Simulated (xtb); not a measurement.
xtb input (GFN2-xTB):

```bash
xtb mol.xyz --gfn 2 --ohess tight --chrg -1 --uhf 0
```
mol.xyz:
```
10

N      2.26908392    -0.80334846     0.01400720
C      0.95473106    -0.68522123    -0.01216597
C      0.00950014    -1.75719011     0.10599503
C     -1.36863166    -1.39921066     0.08794514
C     -1.69189229    -0.07070966     0.06215927
Se    -0.08793350     0.97652841    -0.06850608
H      2.69839633     0.14620503    -0.01445667
H      0.33262148    -2.76959827     0.10397935
H     -2.08359964    -2.10648085     0.16684931
H     -2.62006581     0.40895853     0.02327269
```

End of the output:

```
optimized geometry written to: xtbopt.xyz

           -------------------------------------------------
          | TOTAL ENERGY              -16.862688158063 Eh   |
          | TOTAL ENTHALPY            -16.790334280024 Eh   |
          | TOTAL FREE ENERGY         -16.828078857105 Eh   |
          | GRADIENT NORM               0.000186450500 Eh/α |
          | HOMO-LUMO GAP               2.432987461449 eV   |
           -------------------------------------------------

------------------------------------------------------------------------
------------------------------------------------------------------------
 total:
 SCF:
 ANC optimizer:
 analytical hessian:
```
